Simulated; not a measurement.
**What each rung costs, and what it gives**

Saddle point of C₂H₇NSi, singlet (C₂H₇NSi (CC(=N)[SiH3]) → C₂H₇NSi (C=C(N)[SiH3]); bonds formed: H1–N5; bonds broken: H1–C2), PBE0-D4/def2-TZVP structure:

H1  (-0.160, 1.711, -1.083)
C2  (1.064, 0.870, -0.718)
C3  (-0.117, 0.240, -0.199)
Si4  (-0.244, -1.402, 0.718)
N5  (-1.101, 1.061, -0.481)
H6  (1.401, 1.673, -0.060)
H7  (1.888, 0.283, -1.118)
H8  (0.318, -1.227, 2.082)
H9  (-1.652, -1.870, 0.819)
H10  (0.565, -2.393, -0.033)
H11  (-1.962, 1.053, 0.073)
(Å)

Barriers are electronic and count from the start structure reached by relaxing down the imaginary mode.

Computed with an electronic-structure code (basis: as named in each row); correlated methods freeze the cores. B3LYP uses VWN-RPA correlation. Extrapolation: Hartree–Fock as exp(−7.88 √X), correlation as X^−2.97.

Times are rough, for one single point on 4 threads of a shared host (Arm Neoverse V1).

The estimate by CCSD(T) at an estimated basis limit (MP2 extrapolated from triple and quadruple zeta, plus CCSD(T) − MP2 in triple zeta) is 65.33 kcal/mol.

```json
{"method": "HF", "basis": "STO-3G", "time (s)": "under 1", "barrier (kcal/mol)": "105.75", "method less estimate": "40.42"}
{"method": "PBE-D4", "basis": "STO-3G", "time (s)": "under 1", "barrier (kcal/mol)": "68.11", "method less estimate": "2.78"}
{"method": "SPW92", "basis": "def2-SVP", "time (s)": "under 1", "barrier (kcal/mol)": "49.91", "method less estimate": "-15.43"}
{"method": "B3LYP-D4", "basis": "6-31G", "time (s)": "under 1", "barrier (kcal/mol)": "64.79", "method less estimate": "-0.54"}
{"method": "PBE-D4", "basis": "def2-SVP", "time (s)": "under 1", "barrier (kcal/mol)": "55.37", "method less estimate": "-9.96"}
{"method": "PBE0-D4", "basis": "def2-SVP", "time (s)": "under 1", "barrier (kcal/mol)": "61.05", "method less estimate": "-4.28"}
{"method": "SPW92", "basis": "def2-TZVPP", "time (s)": "1", "barrier (kcal/mol)": "51.43", "method less estimate": "-13.90"}
{"method": "PBE-D4", "basis": "def2-TZVPP", "time (s)": "2", "barrier (kcal/mol)": "56.77", "method less estimate": "-8.56"}
{"method": "BLYP-D4", "basis": "def2-TZVPP", "time (s)": "2", "barrier (kcal/mol)": "59.93", "method less estimate": "-5.40"}
{"method": "B3LYP-D4", "basis": "def2-TZVPP", "time (s)": "2", "barrier (kcal/mol)": "63.83", "method less estimate": "-1.50"}
{"method": "BHLYP-D4", "basis": "def2-TZVPP", "time (s)": "2", "barrier (kcal/mol)": "70.11", "method less estimate": "4.77"}
{"method": "PBE0-D4", "basis": "def2-TZVPP", "time (s)": "2", "barrier (kcal/mol)": "61.96", "method less estimate": "-3.37"}
{"method": "CAM-B3LYP-D4", "basis": "def2-TZVPP", "time (s)": "3", "barrier (kcal/mol)": "65.51", "method less estimate": "0.17"}
{"method": "CCSD(T)", "basis": "def2-SVP", "time (s)": "3", "barrier (kcal/mol)": "67.60", "method less estimate": "2.27"}
{"method": "wB97M-V", "basis": "def2-SVP", "time (s)": "4", "barrier (kcal/mol)": "63.07", "method less estimate": "-2.26"}
{"method": "r2SCAN-D4", "basis": "def2-TZVPP", "time (s)": "4", "barrier (kcal/mol)": "60.89", "method less estimate": "-4.44"}
{"method": "r2SCAN0-D4", "basis": "def2-TZVPP", "time (s)": "4", "barrier (kcal/mol)": "64.36", "method less estimate": "-0.98"}
{"method": "RPA on PBE", "basis": "def2-TZVPP", "time (s)": "5", "barrier (kcal/mol)": "65.45", "method less estimate": "0.12"}
{"method": "B2PLYP", "basis": "def2-TZVPP", "time (s)": "5", "barrier (kcal/mol)": "64.51", "method less estimate": "-0.82"}
{"method": "PBE-QIDH", "basis": "def2-TZVPP", "time (s)": "5", "barrier (kcal/mol)": "64.95", "method less estimate": "-0.38"}
{"method": "wB97X-V", "basis": "def2-TZVPP", "time (s)": "6", "barrier (kcal/mol)": "66.51", "method less estimate": "1.18"}
{"method": "B97M-V", "basis": "def2-TZVPP", "time (s)": "8", "barrier (kcal/mol)": "64.52", "method less estimate": "-0.81"}
{"method": "wB97M-V", "basis": "def2-TZVPP", "time (s)": "8", "barrier (kcal/mol)": "64.66", "method less estimate": "-0.67"}
{"method": "MP2", "basis": "def2-QZVPP", "time (s)": "21", "barrier (kcal/mol)": "63.16", "method less estimate": "-2.17"}
{"method": "CCSD(T)", "basis": "def2-TZVPP", "time (s)": "89", "barrier (kcal/mol)": "65.97", "method less estimate": "0.64"}
```

All methods are single points on the PBE0-D4 structures.

No T1 diagnostic of these runs exceeds 0.017.
